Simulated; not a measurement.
Program: an electronic-structure code. Geometries: PBE0-D4/def2-TZVP. ΔE: electronic, gas phase. CCSD(T)/CBS adds triple-zeta CCSD(T) − MP2 to the extrapolated MP2 energy (def2 sets, frozen cores). Functionals use def2-TZVPP. HSE06 is defined as in plane-wave codes. For Ge outer-core shells are correlated without core-valence functions, which leaves a few kJ/mol of doubt a bond. Scalar relativity is left out up to krypton. One conformer a species, not always the lowest.

Consider the isomerisation: `CC[NH][GeH3]` → `C[NH][GeH2][CH3]`.

`CC[NH][GeH3]`:

```xyz
13

C    -1.265    0.846   -1.321
C    -0.684   -0.145   -0.332
N     0.550    0.355    0.251
Ge    1.565   -0.796    1.263
H    -1.520    1.787   -0.824
H    -2.177    0.455   -1.778
H    -0.543    1.067   -2.110
H    -0.454   -1.082   -0.853
H    -1.447   -0.394    0.423
H     0.405    1.250    0.700
H     2.752    0.010    1.811
H     2.035   -1.923    0.329
H     0.782   -1.429    2.441
```

`C[NH][GeH2][CH3]`:

Cartesian coordinates in Å:
```
C -0.434 1.072 -1.497
N 0.509 0.000 -1.248
Ge 0.204 -1.134 0.170
C 0.052 -0.218 1.894
H -0.240 1.533 -2.470
H -1.448 0.663 -1.538
H -0.435 1.874 -0.743
H 1.465 0.319 -1.307
H 1.382 -2.125 0.188
H -1.121 -1.859 -0.137
H -0.758 0.512 1.867
H 0.982 0.300 2.134
H -0.160 -0.937 2.688
```

```tsv
level	ΔE (kJ/mol)	difference from CCSD(T)/CBS
r2SCAN-D4	-24.1	1.1
PBE0-D4	-23.3	1.9
HSE06-D4	-23.4	1.8
B2PLYP	-24.5	0.7
PBE	-22.9	2.3
BLYP	-23.6	1.6
HSE06	-22.9	2.3
MP2/def2-SVP	-13.2	12.0
HF/def2-TZVPP	-20.2	5.0
MP2/CBS(def2)	-27.7	-2.5
CCSD(T)/CBS	-25.2	0
```

Largest T1 diagnostic among the species: 0.010.

Leaving LDA and LC-ωPBE aside and taking each functional with its dispersion term where it has one, the values, not all of them listed here, spread over 5.7 kJ/mol, from B2PLYP to B97M-V. LDA lies +6.5 kJ/mol from PBE without D4. In def2-TZVPP, CCSD(T) changes the Hartree–Fock value by −5.3 kJ/mol (the triples alone add −0.4 kJ/mol) and MP2 changes it by −7.8 kJ/mol.

CCSD(T)/CBS has its own doubt, a few kJ/mol and more with outer-core shells, so smaller differences from it don't rank the levels.

Wall times of runs on species here (13 atoms): LC-wPBE/def2-TZVPP single point, 4 s on 2 threads; CCSD(T)/def2-SVP single point (2 runs), 3.2 to 11 s each on 2 to 4 threads, plus one NVIDIA H100 GPU for one of the runs; PBE0-D4/def2-TZVP relaxation (2 runs), 21 to 33 s each on 2 to 4 threads, plus one NVIDIA H100 GPU for one of the runs; CCSD(T)/def2-TZVPP single point (2 runs), 6 s to 4.8 min each on 2 to 4 threads, plus one NVIDIA H100 GPU for one of the runs. They ran on AMD EPYC 7R13 or Arm Neoverse V1. The hosts and some GPUs were shared, so the times are rough. The program was a development build.
